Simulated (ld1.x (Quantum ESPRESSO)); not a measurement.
Ni (Z = 28) TM: all-electron and pseudo phase curves

ld1.x (Quantum ESPRESSO) 7.5 input, shortened:

```
&input
   title='Ni', zed=28., rel=1, dft='PBE', iswitch=3,
   config='[Ar] 3d8.5 4s1.5 4p0 4f-2'
 /
 &inputp
   pseudotype=2, tm=.true., lloc=0,
   nlcc=.false.
 /
4
3P  2  1   6.00   0.00  0.85  0.85  0.0
3D  3  2   8.50   0.00  0.85  0.85  0.0
4F  4  3  -2.00  -0.15  2.45  2.45  0.0
4S  1  0   1.50   0.00  2.45  2.45  0.0
 &test
   configts(1)='3p6 3d8.5 4s1.5 4p0'
 /
```

The phase is arctan(r·u′/u) with u = r·R(r), unwrapped; energies in Ry, scanned from -7 to 5 Ry. A pole is an energy at which the radial function vanishes at the test radius. The pseudo phase is shifted by a multiple of π to meet the all-electron one at the reference energy, and phase errors are pseudo minus all-electron; the curves can meet again beyond the range given. Levels narrower than the energy grid can be missing from the lists of poles. n/a: not evaluated, since a narrow level or a reset projector energy made the automatic matching unsafe.

| channel | radius (bohr) | reference energy (Ry) | poles, all-electron | poles, pseudo | unbroken range about the reference energy with phases within 0.05 rad | phase error 1 Ry above the reference energy (rad) |
| --- | --- | --- | --- | --- | --- | --- |
| s | 2.65 | -0.37 | 1.18 | 1.10 | below 2.2 | -0.007 |
| p | 2.65 | -5.05 | 2.19 | 3.37 | n/a | n/a |
| d | 2.65 | -0.48 | -0.39, 4.00 | -0.39 | below 0.7 | +0.033 |
| f | 2.65 | -0.15 | 4.86 | 4.71 | the whole range | -0.000 |

Phases in the f channel:

```
E (Ry)  all-electron  pseudo
 -7.00         1.440   1.440
 -6.48         1.435   1.435
 -5.96         1.431   1.431
 -5.44         1.425   1.425
 -4.92         1.419   1.419
 -4.40         1.413   1.413
 -3.88         1.405   1.405
 -3.36         1.397   1.397
 -2.84         1.387   1.387
 -2.32         1.375   1.375
 -1.80         1.360   1.360
 -1.28         1.342   1.342
 -0.76         1.318   1.318
 -0.24         1.286   1.286
  0.28         1.241   1.241
  0.80         1.170   1.169
  1.32         1.041   1.039
  1.84         0.749   0.740
  2.36        -0.046  -0.085
  2.88        -0.937  -0.971
  3.40        -1.282  -1.303
  3.92        -1.431  -1.450
  4.44        -1.518  -1.536
  4.96        -1.581  -1.601
```

Cost: the run behind this took 4.5 s (wall time) on one thread (processor not recorded).
